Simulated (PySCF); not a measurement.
## Levels along the 13-electron series

One electron added to the closed shell [Ne] 3s2: EOM-EA-CCSD calculated with PySCF 2.14, two-component X2C-1e with screened spin-orbit coupling, each ion in its own even-tempered basis, 1s2 frozen, the virtual space cut to natural spinors and corrected at second order; no Breit or QED terms. Binding energy of 3p1/2 and energies of the other levels above it, in eV.

| ion | 3p1/2 binding | 3p3/2 − 3p1/2 | 3d3/2 − 3p1/2 | 3d5/2 − 3p1/2 | NIST ionisation energy |
| --- | --- | --- | --- | --- | --- |
| Fr⁷⁴⁺ | 10080.0 | 805.46 | 1100.3 | 1258.1 | 10070 ± 90 (t) |
| Ra⁷⁵⁺ | 10374.8 | 852.13 | 1151.8 | 1318.1 | 10360 ± 100 (t) |
| Th⁷⁷⁺ | 10983.5 | 953.47 | 1262.6 | 1447.8 | 10970 ± 120 (t) |
| Pa⁷⁸⁺ | 11296.4 | 1007.6 | 1321.7 | 1516.3 | 11290 ± 120 (t) |
| Cm⁸³⁺ | 12960.7 | 1323.0 | 1661.8 | 1911.9 | 12950 ± 190 (t) |
| Bk⁸⁴⁺ | 13314.3 | 1395.9 | 1739.9 | 2002.2 | 13300 ± 200 (t) |
| Cf⁸⁵⁺ | 13675.3 | 1472.4 | 1821.9 | 2097.1 | 13660 ± 220 (t) |
| Es⁸⁶⁺ | 14043.2 | 1552.3 | 1906.3 | 2195.1 | 14030 ± 240 (t) |
| Fm⁸⁷⁺ | 14419.2 | 1636.6 | 1996.1 | 2298.7 | 14400 ± 250 (t) |

Q: Estimate the missing row, Ac⁷⁶⁺.

A: The calculation gives 3p1/2 binding 10676.2; 3p3/2 − 3p1/2 901.58; 3d3/2 − 3p1/2 1205.5; 3d5/2 − 3p1/2 1381.2. The NIST ionisation energy is 10660 ± 110 (t).

Each ion has its own basis, which adds noise of up to about 0.1 % of the binding energies along the series.

The 3p interval goes from 805.5 to 1637 eV, as Z to the power 5.09; a hydrogen-like ion gives 4, and the power is higher where the screened charge Z − σ still grows faster than Z or where Zα is large.

NIST values marked (s) are semi-empirical, (t) theoretical.
